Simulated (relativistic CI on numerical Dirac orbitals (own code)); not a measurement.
Energy levels of Cm LXXI

These numbers are calculated, not measured: Dirac-Coulomb-Breit CI, orbitals from a KLI potential per configuration, QED by a radiative potential, unscaled Slater integrals (own radial code, finite nucleus).

Configurations in the expansion (outside the closed core [Ne]): 3s²3p⁶3d⁸, 3s²3p⁵3d⁹, 3s²3p⁴3d¹⁰, 3s3p⁶3d⁹, 3p⁶3d¹⁰, 3s3p⁵3d¹⁰, 3s²3p⁶3d⁷4s, 3s²3p⁶3d⁷4p, 3s²3p⁴3d⁹4s, 3s²3p⁶3d⁷4d, 3s²3p⁵3d⁸4s, 3s²3p⁴3d⁹4p, 3s²3p⁶3d⁷4f, 3s²3p⁴3d⁹4d, 3s²3p⁵3d⁸4p, 3s²3p⁶3d⁶4s². Levels of other configurations are missing.

```csv
No.,Configuration,Term,J,E (Ry),%,Next component (%),Lifetime (s),jj configuration (%)
41,3s²3p⁶3d⁷4p,³D°,2,239.282,29,23 ³F°,1.26e-11,3d5/2^3 4p1/2 (100)
42,3s²3p⁶3d⁷4p,³P°,2,240.025,28,27 ³D°,5.93e-12,3d5/2^3 4p1/2 (99)
43,3s²3p⁶3d⁷4p,³F°,3,240.126,27,23 ³D°,8.31e-12,3d5/2^3 4p1/2 (99)
44,3s²3p⁶3d⁷4s,⁵F,4,243.725,72,10 ¹G,2.79e-11,3d3/2^3 3d5/2^4 4s (100)
45,3s²3p⁶3d⁷4s,³F,3,243.975,46,34 ⁵F,1.06e-11,3d3/2^3 3d5/2^4 4s (100)
46,3s²3p⁶3d⁷4s,⁵F,5,244.303,40,26 ³H,2.53e-11,3d3/2^3 3d5/2^4 4s (100)
47,3s²3p⁶3d⁷4s,³F,4,244.565,39,37 ³H,9.57e-12,3d3/2^3 3d5/2^4 4s (100)
48,3s²3p⁶3d⁷4s,⁵P,2,244.917,33,22 ³D,1.36e-11,3d3/2^3 3d5/2^4 4s (100)
49,3s²3p⁶3d⁷4s,³D,1,244.921,27,26 ³P,1.68e-11,3d3/2^3 3d5/2^4 4s (100)
50,3s²3p⁶3d⁷4s,⁵P,3,245.041,53,24 ³D,2.87e-11,3d3/2^3 3d5/2^4 4s (99)
51,3s²3p⁶3d⁷4s,³H,6,245.142,100,,2.05e-11,3d3/2^3 3d5/2^4 4s (100)
52,3s²3p⁶3d⁷4s,³P,1,245.274,48,24 ⁵P,1.04e-11,3d3/2^3 3d5/2^4 4s (100)
53,3s²3p⁶3d⁷4s,¹H,5,245.369,59,40 ³H,1.03e-11,3d3/2^3 3d5/2^4 4s (100)
54,3s²3p⁶3d⁷4s,³P,2,245.423,46,17 ¹D,7.58e-12,3d3/2^3 3d5/2^4 4s (99)
55,3s²3p⁶3d⁷4s,³P,0,245.430,100,,8.17e-12,3d3/2^3 3d5/2^4 4s (100)
56,3s²3p⁶3d⁷4s,³F,4,246.109,64,18 ³G,1.52e-11,3d3/2^3 3d5/2^4 4s (100)
57,3s²3p⁶3d⁷4s,³F,3,246.189,46,30 ³G,1.32e-11,3d3/2^3 3d5/2^4 4s (100)
58,3s²3p⁶3d⁷4s,¹F,3,246.528,40,30 ³D,1.13e-11,3d3/2^3 3d5/2^4 4s (99)
59,3s²3p⁶3d⁷4s,³F,2,246.567,58,19 ¹D,1.08e-11,3d3/2^3 3d5/2^4 4s (100)
60,3s²3p⁶3d⁷4s,³D,1,248.484,89,5 ¹P,9.37e-12,3d3/2^3 3d5/2^4 4s (99)
61,3s²3p⁶3d⁷4s,³D,2,248.585,53,36 ¹D,6.97e-12,3d3/2^3 3d5/2^4 4s (99)
62,3s²3p⁶3d⁷4p,⁵F°,3,254.937,30,24 ⁵D°,8.63e-14,3d3/2^3 3d5/2^4 4p1/2 (100)
63,3s²3p⁶3d⁷4p,⁵G°,4,254.962,35,24 ³G°,3.62e-13,3d3/2^3 3d5/2^4 4p1/2 (100)
64,3s²3p⁶3d⁷4p,³I°,5,255.526,28,25 ³G°,4.18e-13,3d3/2^3 3d5/2^4 4p1/2 (100)
65,3s²3p⁶3d⁷4p,⁵D°,4,255.649,24,24 ³F°,3.58e-14,3d3/2^3 3d5/2^4 4p1/2 (100)
66,3s²3p⁶3d⁷4p,³F°,2,256.032,30,20 ⁵G°,2.31e-13,3d3/2^3 3d5/2^4 4p1/2 (100)
67,3s²3p⁶3d⁷4p,³D°,1,256.036,38,28 ⁵D°,1.65e-13,3d3/2^3 3d5/2^4 4p1/2 (100)
68,3s²3p⁶3d⁷4p,⁵P°,2,256.126,21,19 ³D°,4.41e-13,3d3/2^3 3d5/2^4 4p1/2 (99)
69,3s²3p⁶3d⁷4p,³P°,0,256.220,43,41 ⁵D°,1.30e-11,3d3/2^3 3d5/2^4 4p1/2 (100)
70,3s²3p⁶3d⁷4p,³I°,6,256.315,39,33 ¹I°,1.31e-11,3d3/2^3 3d5/2^4 4p1/2 (100)
71,3s²3p⁶3d⁷4p,³G°,5,256.533,61,20 ³H°,2.77e-14,3d3/2^3 3d5/2^4 4p1/2 (100)
72,3s²3p⁶3d⁷4p,³D°,3,256.538,32,19 ⁵D°,3.85e-14,3d3/2^3 3d5/2^4 4p1/2 (99)
73,3s²3p⁶3d⁷4p,³D°,1,256.606,35,17 ⁵P°,3.23e-14,3d3/2^3 3d5/2^4 4p1/2 (100)
74,3s²3p⁶3d⁷4p,³G°,4,257.245,30,27 ¹G°,1.79e-13,3d3/2^3 3d5/2^4 4p1/2 (100)
75,3s²3p⁶3d⁷4p,³F°,3,257.323,33,27 ³G°,8.06e-14,3d3/2^3 3d5/2^4 4p1/2 (99)
76,3s²3p⁶3d⁷4p,³G°,3,257.717,31,28 ¹F°,4.28e-14,3d3/2^3 3d5/2^4 4p1/2 (100)
77,3s²3p⁶3d⁷4p,³F°,2,257.790,26,24 ³D°,3.55e-14,3d3/2^3 3d5/2^4 4p1/2 (99)
78,3s²3p⁶3d⁷4p,³F°,2,259.569,67,20 ¹D°,3.90e-13,3d3/2^3 3d5/2^4 4p1/2 (99)
79,3s²3p⁶3d⁷4p,³D°,1,259.927,45,31 ¹P°,2.82e-14,3d3/2^3 3d5/2^4 4p1/2 (99)
80,3s²3p⁶3d⁷4s,⁵F,3,261.569,47,26 ³D,1.64e-11,3d3/2^2 3d5/2^5 4s (100)
81,3s²3p⁶3d⁷4s,⁵F,2,261.637,54,14 ³F,1.59e-11,3d3/2^2 3d5/2^5 4s (100)
82,3s²3p⁶3d⁷4s,³F,2,262.137,37,32 ⁵P,1.14e-11,3d3/2^2 3d5/2^5 4s (100)
83,3s²3p⁶3d⁷4s,³P,1,262.147,41,32 ⁵F,1.68e-11,3d3/2^2 3d5/2^5 4s (100)
84,3s²3p⁶3d⁷4s,³G,5,262.413,38,30 ³H,1.42e-11,3d3/2^2 3d5/2^5 4s (100)
85,3s²3p⁶3d⁷4s,³H,4,262.432,48,33 ³G,1.79e-11,3d3/2^2 3d5/2^5 4s (100)
86,3s²3p⁶3d⁷4s,³P,1,262.694,41,29 ⁵P,1.15e-11,3d3/2^2 3d5/2^5 4s (100)
87,3s²3p⁶3d⁷4s,³F,4,262.714,37,36 ¹G,1.18e-11,3d3/2^2 3d5/2^5 4s (100)
88,3s²3p⁶3d⁷4s,³G,3,262.766,47,29 ³F,1.15e-11,3d3/2^2 3d5/2^5 4s (99)
89,3s²3p⁶3d⁷4s,³P,0,262.887,100,,7.88e-12,3d3/2^2 3d5/2^5 4s (100)
90,3s²3p⁶3d⁷4s,³D,3,265.338,63,13 ³F,1.21e-11,3d3/2^2 3d5/2^5 4s (99)
91,3s²3p⁶3d⁷4s,¹D,2,265.532,38,25 ³D,7.55e-12,3d3/2^2 3d5/2^5 4s (100)
92,3s²3p⁶3d⁷4p,⁵G°,6,269.325,52,40 ³H°,2.12e-13,3d5/2^3 4p3/2 (100)
93,3s²3p⁶3d⁷4p,³G°,5,269.354,46,35 ⁵F°,6.46e-14,3d5/2^3 4p3/2 (99)
94,3s²3p⁶3d⁷4p,³D°,3,269.646,40,22 ¹F°,2.77e-14,3d5/2^3 4p3/2 (99)
95,3s²3p⁶3d⁷4p,³F°,4,269.757,47,18 ⁵D°,1.94e-14,3d5/2^3 4p3/2 (99)
96,3s²3p⁶3d⁷4p,³P°,0,270.556,59,33 ¹S°,2.46e-13,3d5/2^3 4p3/2 (98)
97,3s²3p⁶3d⁷4p,³P°,2,270.822,35,25 ¹D°,3.69e-14,3d5/2^3 4p3/2 (99)
98,3s²3p⁶3d⁷4p,³D°,3,270.863,56,16 ³F°,2.82e-14,3d5/2^3 4p3/2 (99)
99,3s²3p⁶3d⁷4p,¹P°,1,271.202,31,23 ³D°,1.52e-14,3d5/2^3 4p3/2 (99)
100,3s²3p⁶3d⁷4p,³F°,4,271.656,53,22 ⁵D°,1.29e-13,3d5/2^3 4p3/2 (99)
101,3s²3p⁶3d⁷4p,³P°,2,271.705,34,23 ¹D°,8.25e-14,3d5/2^3 4p3/2 (98)
102,3s²3p⁶3d⁷4p,³D°,3,271.935,43,20 ¹F°,4.61e-14,3d5/2^3 4p3/2 (99)
103,3s²3p⁶3d⁷4p,³P°,1,272.223,31,30 ¹P°,2.60e-14,3d5/2^3 4p3/2 (98)
104,3s²3p⁶3d⁷4p,⁵G°,3,272.760,42,27 ³F°,6.88e-14,3d3/2^2 3d5/2^5 4p1/2 (100)
105,3s²3p⁶3d⁷4p,³D°,2,272.783,26,25 ⁵F°,5.53e-14,3d3/2^2 3d5/2^5 4p1/2 (100)
106,3s²3p⁶3d⁷4p,³D°,1,273.238,30,27 ⁵D°,6.72e-14,3d3/2^2 3d5/2^5 4p1/2 (100)
107,3s²3p⁶3d⁷4p,³D°,2,273.486,28,21 ⁵D°,2.38e-14,3d3/2^2 3d5/2^5 4p1/2 (100)
108,3s²3p⁶3d⁷4p,³I°,5,273.505,41,22 ¹H°,1.09e-13,3d3/2^2 3d5/2^5 4p1/2 (100)
109,3s²3p⁶3d⁷4p,³H°,4,273.657,32,31 ³G°,5.95e-14,3d3/2^2 3d5/2^5 4p1/2 (100)
110,3s²3p⁶3d⁷4p,⁵D°,0,273.661,44,40 ³P°,1.12e-13,3d3/2^2 3d5/2^5 4p1/2 (100)
```

Energies count from the lowest computed level; ° marks odd parity; lifetimes are radiative, by E1, M1, E2, M2 decay to levels of this space only. Filled j subshells are mostly left out of the jj labels.

The mean weight of the leading LS term, summed over parents, in these 70 levels is 44 %, and that of the leading jj configuration (from the same eigenvectors) 99 %, so jj coupling describes them better and the LS labels are nominal.

At this charge energies of transitions that change n are usually good to better than 1 %, and those within a shell (Δn = 0) to a few per cent.

LS names give the leading component of a level, which can be under half, so a name can repeat, a term be missing and a line seem to break the LS rules.

Run time: the calculation behind this took 1.1 s on one thread (processor not recorded).
